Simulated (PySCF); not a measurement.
# Es⁸¹⁺: ionisation energy

Es⁸¹⁺ [Ar] → Es⁸²⁺ [Ne] 3s2 3p5 [3p1/2^2 3p3/2^3, M_J = 3/2], as a difference of total energies. Calculation: PySCF 2.14, in an uncontracted even-tempered set (17 s from 34 bohr⁻², ratio 2.4; 15 p from 44 bohr⁻², ratio 2.4; 4 d from 150 bohr⁻², ratio 2.6; 4 f from 230 bohr⁻², ratio 2.6); the two-component X2C-1e Hamiltonian. Correlated levels: 1s2 frozen; the 50 highest virtual spinors dropped. "Screened" scales the spin-orbit matrix elements by Boettger's factors to mimic the two-electron term; Breit and QED terms are absent.

```json
{"method": "GHF (spin-free)", "ionisation energy (eV)": "11968.0"}
{"method": "GMP2 (spin-free)", "ionisation energy (eV)": "11969.3"}
{"method": "GHF (screened spin-orbit)", "ionisation energy (eV)": "11581.3"}
{"method": "GMP2 (screened spin-orbit)", "ionisation energy (eV)": "11582.6"}
```

Breit and QED terms and the two-electron picture change are absent.

The spin-free rows lack the spin-orbit shift.

For comparison: 11570 ± 160 eV (theoretical estimate listed by NIST; NIST Atomic Spectra Database, ionization energies).
